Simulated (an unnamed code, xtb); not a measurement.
PBE against PBE0 for C2H10OSi2 (SMILES C[SiH2]C[SiH2]O), multiplicity 1. Each level is taken at its own relaxed geometries (xtb for GFN2-xTB; the unnamed code for the rest; where no basis is named, def2-TZVP; DFT functionals carry a dispersion term only where D3 is named).

The structure compared is the lowest at PBE0 among those that both levels reach and that pass the checks made (modes over 15 cm⁻¹, clear bonding, no singlet with degenerate open orbitals and, where defined, T1 under 0.022 for singlets or 0.03 for open shells and <S²> within 0.1 of the pure value). Its geometry at PBE:

```xyz
15

C     -1.7955     0.4596     1.8082
Si    -0.1953    -0.0984     0.9895
C     -0.3198    -0.1982    -0.8888
Si     1.3252    -0.4742    -1.7550
O      2.3974     0.7701    -1.4619
H     -1.6795     0.5058     2.9006
H     -2.6145    -0.2386     1.5820
H     -2.0913     1.4579     1.4545
H      0.2136    -1.4381     1.5234
H      0.9018     0.8658     1.3524
H     -1.0011    -1.0247    -1.1558
H     -0.7680     0.7324    -1.2756
H      1.8823    -1.7939    -1.3064
H      1.1702    -0.4854    -3.2398
H      2.5746     0.9598    -0.5271
```
Charge 0, spin multiplicity 1.

```csv
quantity,GFN2-xTB,PBE,PBE0
"C[SiH2]C[SiH2]O (C1) above C[SiH2]C[SiH2]O (C1) [another conformation, O–Si–C–Si torsions 46° against 62°] (kcal/mol)",0.0,0.7,?
"C[SiH2]C[SiH2]O (C1) above C[SiH2]C[SiH2]O (C1) [another conformation, C–Si–C–Si torsions 70° against 171°] (kcal/mol)",-,0.5,?
"C[SiH2]C[SiH2]O (C1) above C[SiH2]C[SiH2]O (C1) [another conformation, C–Si–C–Si torsions 76° against 171°] (kcal/mol)",-0.6,0.2,?
mean C–H bond (Å),1.088,1.101,?
mean C–Si bond (Å),1.900,1.882,?
mean O–H bond (Å),0.953,0.970,?
mean O–Si bond (Å),1.626,1.669,?
mean Si–H bond (Å),1.466,1.500,?
highest mode (cm⁻¹),3679,3749,3914
harmonic zero-point energy (kcal/mol),68.67,68.31,70.40
```

Task: Estimate the withheld PBE0 values from the levels shown.

Result: 
- C[SiH2]C[SiH2]O (C1) above C[SiH2]C[SiH2]O (C1) [another conformation, O–Si–C–Si torsions 46° against 62°] (kcal/mol), PBE0: 0.7
- C[SiH2]C[SiH2]O (C1) above C[SiH2]C[SiH2]O (C1) [another conformation, C–Si–C–Si torsions 70° against 171°] (kcal/mol), PBE0: 0.4
- C[SiH2]C[SiH2]O (C1) above C[SiH2]C[SiH2]O (C1) [another conformation, C–Si–C–Si torsions 76° against 171°] (kcal/mol), PBE0: 0.2
- mean C–H bond (Å), PBE0: 1.094
- mean C–Si bond (Å), PBE0: 1.870
- mean O–H bond (Å), PBE0: 0.959
- mean O–Si bond (Å), PBE0: 1.650
- mean Si–H bond (Å), PBE0: 1.490

PBE − PBE0: C[SiH2]C[SiH2]O (C1) above C[SiH2]C[SiH2]O (C1) [another conformation, O–Si–C–Si torsions 46° against 62°] (kcal/mol) 0.0; C[SiH2]C[SiH2]O (C1) above C[SiH2]C[SiH2]O (C1) [another conformation, C–Si–C–Si torsions 70° against 171°] (kcal/mol) 0.0; C[SiH2]C[SiH2]O (C1) above C[SiH2]C[SiH2]O (C1) [another conformation, C–Si–C–Si torsions 76° against 171°] (kcal/mol) 0.0; mean C–H bond (Å) +0.007; mean C–Si bond (Å) +0.012; mean O–H bond (Å) +0.012; mean O–Si bond (Å) +0.019; mean Si–H bond (Å) +0.009; highest mode (cm⁻¹) -166; harmonic zero-point energy (kcal/mol) -2.09.

A dash: that level gave no like point that passes the checks.

Energy differences are electronic, without zero-point terms. The ab initio and DFT runs are restricted. Only some starts were tried; other isomers or loose complexes may lie lower. Modes are matched by rank, not by symmetry. 

PBE0 is itself an approximate functional, so these are differences between two approximations. Differences are taken before rounding.
Bonds are judged by distance (1.2 times the sum of covalent radii, 1.32 for bridging hydrogen, 1.5 where pieces are held stiffly; atoms across a flat four-ring of two O, N, S or halogen bridges, and doubly bridged s-block atoms, are not joined).
